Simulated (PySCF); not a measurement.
Job file and geometry (Å, from GFN2-xTB) of an NMR shielding run on SMILES C=C[N](C)[GeH2][C@H](F)CC, C6H14FGeN, PySCF 2.14.0, density-fitted response routines, GIAO PBE0/pcSseg-1 NMR shielding, non-relativistic, gas phase; density fitting, a coarse starting grid and PySCF grid level 2 are the driver's defaults:

```
$ OMP_NUM_THREADS=1 python probes_run.py task.json out

{"job": {"kind": "nmr", "xc": "PBE0", "basis": "pcSseg-1"}, "charge": 0, "multiplicity": 1}
C     -3.316688    -1.039625     1.315646
C     -2.239285    -1.112598     0.543197
N     -1.702924    -0.116131    -0.248719
C     -2.367983     1.170741    -0.240336
Ge     0.001103    -0.248427    -0.898290
C      1.318746     0.706100     0.301096
F      0.871899     2.028112     0.274030
C      2.777967     0.671649    -0.115833
C      3.354580    -0.729475     0.015883
H     -3.897517    -0.144018     1.436019
H     -3.652016    -1.904902     1.857299
H     -1.685955    -2.043669     0.470741
H     -3.412218     1.055245    -0.539232
H     -2.334626     1.636587     0.748765
H     -1.868201     1.831147    -0.949325
H      0.252521    -1.726600    -1.041424
H     -0.009523     0.460605    -2.228021
H      1.210882     0.386782     1.344384
H      3.337009     1.368143     0.515349
H      2.861390     1.016220    -1.149111
H      3.240656    -1.094721     1.034405
H      4.412663    -0.728127    -0.233168
H      2.842771    -1.416053    -0.657402
```

**Question.** Write the output of this run.

**Answer.** 
```
coarse grid: 83528 points
cycle   1  E = -2467.5406106580  dE =  2.076e-01  |g| = 1.030e+00  |ddm| = 4.235e+00
cycle   2  E = -2467.4708821602  dE =  6.973e-02  |g| = 1.180e+00  |ddm| = 1.336e+00
cycle   3  E = -2467.6552881958  dE = -1.844e-01  |g| = 1.488e-01  |ddm| = 8.624e-01
cycle   4  E = -2467.6585043609  dE = -3.216e-03  |g| = 6.530e-02  |ddm| = 1.341e-01
cycle   5  E = -2467.6591989050  dE = -6.945e-04  |g| = 9.464e-03  |ddm| = 4.745e-02
cycle   6  E = -2467.6592131462  dE = -1.424e-05  |g| = 4.820e-03  |ddm| = 1.042e-02
cycle   7  E = -2467.6592178401  dE = -4.694e-06  |g| = 1.168e-03  |ddm| = 4.476e-03
final grid: 178096 points
cycle   8  E = -2467.6591754416  dE =  5.552e-07  |g| = 2.015e-03  |ddm| = 3.510e-03
cycle   9  E = -2467.6591729720  dE =  2.470e-06  |g| = 3.816e-03  |ddm| = 5.148e-03
cycle  10  E = -2467.6591764226  dE = -3.451e-06  |g| = 1.990e-04  |ddm| = 3.239e-03
cycle  11  E = -2467.6591764308  dE = -8.214e-09  |g| = 4.034e-05  |ddm| = 1.910e-04
cycle  12  E = -2467.6591764310  dE = -1.901e-10  |g| = 4.899e-06  |ddm| = 2.994e-05
converged SCF energy = -2467.6591764310

GIAO shielding tensors (ppm)
atom      isotropic    diamagn.    paramagn.     s11        s22        s33       span
  0 C      102.247     254.754    -152.507     17.425    115.055    174.260    156.835
  1 C       37.931     253.024    -215.093    -73.323     60.686    126.431    199.754
  2 N      185.753     334.967    -149.215    121.631    213.923    221.704    100.073
  3 C      150.361     246.084     -95.723    126.190    144.503    180.391     54.201
  4 Ge    1391.361    2759.686   -1368.324   1290.457   1335.710   1547.917    257.460
  5 C       86.092     249.015    -162.923     42.610     72.358    143.309    100.700
  6 F      399.070     478.276     -79.205    357.171    399.993    440.047     82.875
  7 C      156.458     250.218     -93.760    138.388    160.667    170.319     31.931
  8 C      175.844     248.872     -73.028    169.907    171.845    185.780     15.874
  9 H       27.890      31.921      -4.031     25.025     25.290     33.355      8.330
 10 H       27.721      28.981      -1.260     25.568     25.786     31.808      6.240
 11 H       25.231      33.110      -7.879     20.822     24.017     30.853     10.032
 12 H       28.922      29.662      -0.740     24.993     25.670     36.103     11.110
 13 H       28.906      32.328      -3.422     24.599     26.967     35.151     10.551
 14 H       28.699      31.468      -2.769     23.482     28.720     33.895     10.413
 15 H       26.747      32.269      -5.522     19.464     23.690     37.087     17.623
 16 H       27.026      31.741      -4.716     20.231     23.408     37.438     17.207
 17 H       26.688      34.224      -7.536     25.314     25.883     28.868      3.554
 18 H       29.540      29.923      -0.383     24.861     28.243     35.516     10.655
 19 H       29.801      31.811      -2.011     26.149     29.355     33.898      7.749
 20 H       30.954      30.256       0.697     26.851     28.976     37.034     10.183
 21 H       30.469      26.414       4.055     25.845     27.324     38.239     12.395
 22 H       30.996      31.186      -0.190     25.386     31.763     35.839     10.453
```

Relativistic effects, spin–orbit coupling among them, are left out; they matter for Ge and for the light atoms bonded to it.

Size and cost of the density-fitted run: 247 basis functions, 50 s wall time on 1 thread of an Arm Neoverse V2, shared host; peak memory 1.2 GiB.
